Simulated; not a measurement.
Re2+, 73 electrons, occupied as [Xe] 4f14 5d5 (the NIST ground configuration). All-electron calculation, non-relativistic Kohn-Sham, PBE, spin-polarised, spherical densities, point nucleus; open shells are filled with parallel spins first (spin-orbit coupling, left out, can overturn this in heavy ions); relativity is left out, which matters for an element this heavy. Program: a radial shooting solver on a logarithmic mesh with Libxc functionals.

Unscreened Slater integrals over Kohn-Sham orbitals (hartree). They are taken over the spin-up orbitals.

| integral | value |
|---|---|
| F0(5d,5d) | 0.52193 |
| F2(5d,5d) | 0.27084 |
| F4(5d,5d) | 0.17861 |
| F0(5d,5p) | 0.59538 |
| F2(5d,5p) | 0.29538 |
| G1(5d,5p) | 0.35862 |
| G3(5d,5p) | 0.22109 |
| F0(5d,4f) | 0.67771 |
| F2(5d,4f) | 0.15007 |
| F4(5d,4f) | 0.068911 |
| G1(5d,4f) | 0.051662 |
| G3(5d,4f) | 0.046889 |
| G5(5d,4f) | 0.037011 |
| F0(5d,5s) | 0.61277 |
| G2(5d,5s) | 0.25354 |
| F0(5p,5p) | 0.71615 |
| F2(5p,5p) | 0.38678 |
| F0(5p,4f) | 0.88662 |
| F2(5p,4f) | 0.26375 |
| G2(5p,4f) | 0.10213 |
| G4(5p,4f) | 0.085188 |
| F0(5p,5s) | 0.74901 |
| G1(5p,5s) | 0.51689 |
| F0(4f,4f) | 1.6264 |
| F2(4f,4f) | 0.79534 |
| F4(4f,4f) | 0.50374 |
| F6(4f,4f) | 0.36380 |
| F0(4f,5s) | 0.95893 |
| G3(4f,5s) | 0.11533 |
| F0(5s,5s) | 0.78778 |

Derived for the open shells (J is the average intra-shell exchange parameter used in DFT+U). 5d: Racah B = F2/49 - 5 F4/441 = 0.003502 hartree, C = 35 F4/441 = 0.01418 hartree, C/B = 4.05, F4/F2 = 0.659, J = (F2 + F4)/14 = 0.03210 hartree.

The calculation behind this took 0.41 s of wall time on one thread (processor not recorded).
